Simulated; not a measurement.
Species: Cm4+. Configuration: [Rn] 5f6.

All-electron calculation, scalar-relativistic Kohn-Sham, PBE, spin-polarised, spherical densities, finite nucleus; open shells are filled with parallel spins first (spin-orbit coupling, left out, can overturn this in heavy ions); Fermi nuclear charge, rms radius 5.8153 fm. Program: a radial shooting solver on a logarithmic mesh with Libxc functionals.

Energy parts (hartree):
| part | energy |
|---|---|
| total | -31196.6153 |
| kinetic | 37330.3117 |
| electron-nucleus | -79409.4716 |
| Hartree | 11391.1192 |
| exchange-correlation | -508.5746 |

Orbitals (lengths in bohr, moments of r in powers of bohr; <r^-3> diverges for s and p1/2; r(max) is where P^2 peaks; r(90%) holds 90 % of the orbital's charge):
orbital  occ.  eigenvalue (hartree)      <r^2>  r(90%)  <r^-3>    r(max)
1s down     1             -4731.222  0.0002317  0.0238       -  0.007511
1s up       1             -4731.222  0.0002317  0.0238       -  0.007511
2s up       1             -900.7509   0.003441  0.0841       -   0.04519
2s down     1             -900.7502   0.003441  0.0841       -   0.04519
2p up       3             -737.4440   0.003149  0.0830   57040   0.03909
2p down     3             -737.4433   0.003149  0.0830   57040   0.03909
3s up       1             -231.8017    0.02205   0.204       -    0.1283
3s down     1             -231.7733    0.02205   0.204       -    0.1282
3p up       3             -186.9080    0.02404   0.215   14070    0.1321
3p down     3             -186.8781    0.02404   0.215   14070    0.1321
3d up       5             -150.3673    0.02010   0.203    1502    0.1082
3d down     5             -150.3439    0.02009   0.203    1502    0.1082
4s up       1             -61.74884     0.1008   0.427       -    0.2849
4s down     1             -61.73085     0.1008   0.427       -    0.2849
4p up       3             -47.09990     0.1189   0.467    3785    0.3065
4p down     3             -47.08508     0.1189   0.467    3784    0.3065
4d up       5             -33.20416     0.1291   0.495   371.5    0.3091
4d down     5             -33.18763     0.1290   0.495   371.4    0.3092
4f up       7             -18.80640     0.1250   0.505   84.56    0.2662
4f down     7             -18.77951     0.1249   0.504   84.55    0.2663
5s up       1             -15.26669     0.4210   0.865       -    0.5857
5s down     1             -15.17707     0.4189   0.863       -    0.5848
5p up       3             -10.64714     0.5379   0.983   938.2    0.6528
5p down     3             -10.53044     0.5348   0.980   947.6    0.6513
5d up       5              -6.00093     0.7310    1.16   76.76    0.7315
5d down     5              -5.86105     0.7275    1.16   77.66    0.7290
6s up       1              -3.53352      1.933    1.86       -     1.222
6s down     1              -3.40543      1.971    1.88       -     1.227
6p up       3              -2.36308      2.834    2.27   168.9     1.450
6p down     3              -2.26916      2.925    2.31   160.0     1.464
5f up       6              -1.75239      1.537    1.77   9.384    0.9075
5f down     0              -1.61220      1.611    1.83   9.208    0.9056
6d up       0              -1.27953      5.350    3.17   9.228     1.913
6d down     0              -1.23065      5.616    3.25   8.453     1.951
7s up       0              -1.20231      8.955    3.97       -     2.686
7s down     0              -1.17343      9.220    4.03       -     2.728

The highest occupied level is 5f up at -47.685 eV. For comparison, the ionisation energy in NIST's Atomic Spectra Database is 51 eV (theoretical). In exact Kohn-Sham theory the highest level is minus the ionisation energy, but local and semilocal functionals leave it too shallow, through self-interaction and a potential that decays too fast; potentials with the right tail come closer. Spin moment in Bohr magnetons: 6. Summed over all electrons, <r^2> = 46.13 bohr^2, which gives a Langevin (diamagnetic) susceptibility term of -36.5 x 10^-6 cm^3/mol. The density falls to 0.001 e/bohr^3 at r = 3.28 bohr. The spin density at the nucleus is -18.38 e/bohr^3 (1s 0.07, 2s -2.90, 3s -22.29, 4s 21.37, 5s -84.30, 6s 69.67).

Cost: the run behind this needed 0.47 s on one thread (processor not recorded).
